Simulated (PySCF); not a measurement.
How methods differ on the ionisation energy of Po⁺

Po⁺ [Xe] 4f14 5d10 6s2 6p3 [6p1/2^2 6p3/2^1, M_J = 3/2] → Po²⁺ [Xe] 4f14 5d10 6s2 6p2 [6p1/2^2, M_J = 0], as a difference of total energies. All numbers are calculated (PySCF 2.14, the two-component X2C-1e Hamiltonian, in x2c-SVPall-2c). Correlated levels: [Kr] 4d10 4f14 frozen; the 22 highest virtual spinors dropped. "Screened" scales the spin-orbit matrix elements by Boettger's factors to mimic the two-electron term; Breit and QED terms are absent.

```csv
method,ionisation energy (eV)
GHF (spin-free),17.537
GMP2 (spin-free),17.794
GHF (screened spin-orbit),15.685
GMP2 (screened spin-orbit),15.936
```

Question: How much does correlation contribute at GMP2 (screened spin-orbit)?

Answer: 15.936 − (15.685) = 0.251 eV, measured against GHF (screened spin-orbit).

The spin-free rows relax to the high-spin LS determinant and lack the spin-orbit shift.

Errors of the correlated levels include the incompleteness of this basis and the frozen core.

The labels give the starting determinants; with spin-orbit coupling the two ends relaxed to ⟨J²⟩ = 3.77, ⟨L²⟩ = 1.16, ⟨S²⟩ = 2.86 and ⟨J²⟩ = 0.00, ⟨L²⟩ = 1.52, ⟨S²⟩ = 1.52.

For comparison: 19.3 ± 1.7 eV (semi-empirical (NIST evaluation); NIST Atomic Spectra Database, ionization energies).
